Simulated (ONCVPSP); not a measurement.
## Varying the ONCV potential for Pa

Base potential:

ONCVPSP 4.0.1 input, shortened (lines: element, Z, core and valence counts, functional; n l f; lmax; l rc ep ncon nbas qcut; lloc lpopt rc5 dvloc0; l nproj debl; icmod fcfact rcfact), PBEsol, scalar-relativistic:

```
  Pa 91.00   13    5  -116133      upf
    1    0    2.00
    2    0    2.00
    2    1    6.00
    3    0    2.00
    3    1    6.00
    3    2   10.00
    4    0    2.00
    4    1    6.00
    4    2   10.00
    4    3   14.00
    5    0    2.00
    5    1    6.00
    5    2   10.00
    5    3    1.50
    6    0    2.00
    6    1    6.00
    6    2    1.50
    7    0    2.00
    3
    0    2.40    0.00    5   10    4.00
    1    1.80    0.00    4    7    3.80
    2    2.75    0.00    5    9    3.80
    3    1.95    0.00    4    9    7.70
    4    5    1.70    6.00
    0    2    2.70
    1    2    1.50
    2    2    3.20
    3    2    3.40
    0    0.00    0.00
```

Cutoffs, loose and tight: the cutoffs (Ha) at which the residual kinetic energy of the hardest occupied pseudo-wave falls to 1 and 0.1 mHa per electron. They do not see the model core or the augmentation charge, which bear on the density cutoff. Test errors are all-electron minus pseudo excitation energies from the reference, over the configurations 5f2 6s2 6p6 6d1 7s2; 5f2 6s2 6p6 6d1 7s1; 5f2 6s2 6p6 6d1 7s0; 5f2 6s2 6p6 6d0 7s2 7p1. A dash means not determined; rows that change the core or the reference have their own tests.

A true bound ghost makes a file unfit for plane-wave use even where its test errors are small: the radial tests pick states by their node count and pass the ghost by.

```tsv
change	outcome	cutoff, loose	cutoff, tight	bound ghosts	GHOST(+) flags above zero	largest test error (meV)
base	generated	38 Ha	46 Ha	s	s	+16
d: qcut 2.2	generated	38 Ha	46 Ha	s	s	+12
d: qcut 2.9	generated	38 Ha	46 Ha	s	s	+14
d: qcut 3.5	generated	38 Ha	46 Ha	s	s	+16
d: qcut 3.9	generated	38 Ha	46 Ha	s	s	+16
d: qcut 4.4	generated	38 Ha	46 Ha	s	s	+15
d: qcut 5	generated	38 Ha	46 Ha	s	s	+13
d: qcut 5.6	generated	38 Ha	46 Ha	s	s	+12
```

Reading the sweep of the qcut of the d channel (base included, trends over the rows without a ghost): Bound ghosts are found at 2.2, 2.9, 3.5, 3.8, 3.9, 4.4, 5, 5.6 1/bohr. Every judged row has one, so this setting neither creates nor removes them.

Time and hardware: 8 timed runs behind this took 8.4 to 11 s of wall time each (median 9.3 s), on one thread (processor not recorded).
